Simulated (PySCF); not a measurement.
Intended: H4AsB, singlet, at a GFN2-xTB geometry, CASSCF(8,7)/STO-3G (PySCF).

PySCF was given this input:
```python
from pyscf import gto, scf, mcscf
import numpy

mol = gto.Mole()
mol.atom = '''
    B    -1.612267   -0.208878   -0.016713
    As    0.344623    0.056833   -0.050962
    H     0.693711   -1.179000    0.721127
    H     0.419580    0.899774    1.185605
    H    -2.340255    0.694631    0.146142
    H    -2.084275   -1.246497   -0.287580
'''
mol.basis = 'sto-3g'
mol.charge = 0
mol.spin = 0
mol.verbose = 4
mol.build()

mf = scf.RHF(mol)
mf.kernel()
mc = mcscf.CASSCF(mf, 7, 8)
mc.fix_spin_(ss=0.0)
mc.max_cycle_macro = 1
mc.kernel()
occ = numpy.linalg.eigvalsh(mc.fcisolver.make_rdm1(mc.ci, mc.ncas, mc.nelecas))[::-1]
ss = mc.fcisolver.spin_square(mc.ci, mc.ncas, mc.nelecas)[0]
print('natural occupations', occ.round(4), ' <S^2>', round(ss, 4))
```

The log (banner, timings and long lists left out):

```
CAS (4e+4e, 7o), ncore = 17, nvir = 3
max_cycle_macro = 1
max_cycle_micro = 4
conv_tol = 1e-07
conv_tol_grad = None
orbital rotation max_stepsize = 0.02
orbital rotation threshold for CI restart = 0.01
augmented hessian ah_max_cycle = 30
augmented hessian ah_conv_tol = 1e-12
augmented hessian ah_linear dependence = 1e-14
augmented hessian ah_level shift = 1e-08
augmented hessian ah_start_tol = 2.5
augmented hessian ah_start_cycle = 3
augmented hessian ah_grad_trust_region = 3
kf_trust_region = 3
kf_interval = 4
ci_response_space = 4
ci_grad_trust_region = 3
with_dep4 0
natorb = False
canonicalization = True
sorting_mo_energy = False
ao2mo_level = 2
internal_rotation = False
******** <class 'pyscf.fci.addons.SpinPenaltyFCISolver'> ********
max. cycles = 50
conv_tol = 1e-08
davidson only = True
linear dependence = 1e-12
level shift = 0.001
max iter space = 12
nroots = 1
pspace_size = 400
spin = None
CASCI E = -2235.99086464984  S^2 = 0.0000000
Set conv_tol_grad to 0.000316228
macro iter   1 ( 21 JK    4 micro), CASSCF E = -2235.99569518548  dE = -4.83053564e-03  S^2 = 0.0000000
               |grad[o]|=0.0193  |grad[c]|=0.0169  |ddm|=0.0291  |maxRot[o]|=0.263
1-step CASSCF not converged,   1 macro ( 21 JK   4 micro) steps
CASSCF canonicalization
Density matrix diagonal elements [1.99320515 1.98265063 1.98085924 1.97781655 0.01554026 0.02757491
 0.02235326]
CASSCF energy = -2235.99569518548
CASCI E = -2235.99569518548  E(CI) = -11.4455396112799  S^2 = 0.0000000
natural occupations [1.9991 1.9822 1.979  1.9769 0.0275 0.0274 0.0079]  <S^2> 0.0
```

Q: What went wrong, and how is it mended?

A: max_cycle_macro is too small. The run doesn't converge: `1-step CASSCF not converged,   1 macro ( 21 JK   4 micro) steps`. Mend: leave the default.
```diff
 mc.fix_spin_(ss=0.0)
-mc.max_cycle_macro = 1
 mc.kernel()
```
The mended run converges to -2236.01366 Eh.
